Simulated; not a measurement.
Rb III, configuration [Ar] 3d10 4s2 4p3 5p2 (not the ground configuration). Calculated with a radial shooting solver on a logarithmic mesh with Libxc functionals: Dirac Kohn-Sham, LDA (Slater exchange, Perdew-Wang correlation), spin-unpolarised, spherical densities, point nucleus; open shells are shared between the two j in proportion to 2j + 1.

Unscreened Slater integrals over Kohn-Sham orbitals (eV). Large and small components are both included.

F0(5p3/2,5p3/2): 6.4431
F2(5p3/2,5p3/2): 3.4986
F0(5p3/2,5p1/2): 6.4833
G2(5p3/2,5p1/2): 3.5168
F0(5p3/2,4p3/2): 8.0912
F2(5p3/2,4p3/2): 2.2009
G0(5p3/2,4p3/2): 0.49611
G2(5p3/2,4p3/2): 0.65446
F0(5p3/2,4p1/2): 8.1101
G2(5p3/2,4p1/2): 0.65741
F0(5p1/2,5p1/2): 6.5246
F0(5p1/2,4p3/2): 8.1796
G2(5p1/2,4p3/2): 0.65802
F0(5p1/2,4p1/2): 8.1988
G0(5p1/2,4p1/2): 0.50062
F0(4p3/2,4p3/2): 15.840
F2(4p3/2,4p3/2): 8.3798
F0(4p3/2,4p1/2): 15.976
G2(4p3/2,4p1/2): 8.4419
F0(4p1/2,4p1/2): 16.116

Timing: the calculation behind this took 0.11 s of wall time on one thread of Arm Neoverse V2. The host was shared with other jobs, which can slow a run.
